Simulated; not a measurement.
Reactions of C2H4OSSe (`[SeH]C1OCS1`).

Program: an electronic-structure code. Geometries: PBE0-D4/def2-TZVP. ΔE: electronic, gas phase. CCSD(T)/CBS adds triple-zeta CCSD(T) − MP2 to the extrapolated MP2 energy (def2 sets, frozen cores). This one scheme is used for every species, atoms too. Double bonds are as drawn, so ΔE can hold a change between cis and trans. DFT in def2-TZVPP. B3LYP here is the variant with VWN-RPA as its local correlation; programs differ in this. Open shells (•) are unrestricted, without spin–orbit coupling. Spin–orbit coupling would lower the free atoms: a little for C, O, S; clearly for Se. def2 core potentials past Kr. For In, Se outer-core shells are correlated without core-valence functions, so the limit isn't a true one: a few kJ/mol of doubt a bond, and 10 to 20 or more in all where bonds break to atoms. Scalar relativity is left out up to krypton. Each species was taken in one conformer, which may not be the lowest.

```tsv
reaction	B3LYP-D4 (kJ/mol)	MP2/CBS(def2) (kJ/mol)	ωB97X-V (kJ/mol)
`[SeH]C1OCS1` + `[SiH3]S` → `S[SiH2][SeH]` + `C1OCS1`	-92	-97	-96
`[SeH]C1OCS1` → 2 C• + 4 H• + O• + S• + Se•	3139	3242	3173
`[SeH]C1OCS1` + `[AlH2][NH][SiH3]` → `[SiH3][NH][AlH][SeH]` + `C1OCS1`	-151	-158	-156
`[SeH]C1OCS1` → `O=C(S)C[SeH]`	-134	-121	-116
`[SeH]C1OCS1` + `CC(C)=N` → `CC(=N)C[SeH]` + `C1OCS1`	17	18	14
`[SeH]C1OCS1` + `[SiH3][SeH]` → `[SeH][SiH2][SeH]` + `C1OCS1`	-94	-99	-98
`[SeH]C1OCS1` + H₂ → `C1OCS1` + H₂Se	-49	-38	-56
`[SeH]C1OCS1` + `[F][InH][Cl]` → `[F][In]([Cl])[SeH]` + `C1OCS1`	-131	-138	-132
`[SeH]C1OCS1` + `O/C=C\Cl` → `O/C=C(/Cl)[SeH]` + `C1OCS1`	35	34	32
```

(1) Give the CCSD(T)/CBS values in the same order. (Best estimate.)

Largest T1 diagnostic: 0.015, for `[F][InH][Cl]`.

Answers

(1) The calculation gave: -96, 3159, -158, -121, 15, -99, -49, -137, 35 kJ/mol.

Wall-clock times of runs on species here (2 to 12 atoms): PBE0-D4/def2-TZVPP single point (17 runs), 0.05 to 7 s each; wB97X-V/def2-TZVPP single point (17 runs), 0.15 to 17 s each; PBE0-D4/def2-TZVP relaxation (17 runs), 0.15 to 65 s each; PBE0-D4/def2-TZVP vibrational analysis (14 runs), 0.15 s to 4.8 min each. They ran on 2 to 4 threads of various AMD EPYC, Arm Neoverse and Intel Xeon processors (where recorded). Some hosts were shared with other jobs. The program was a development build.
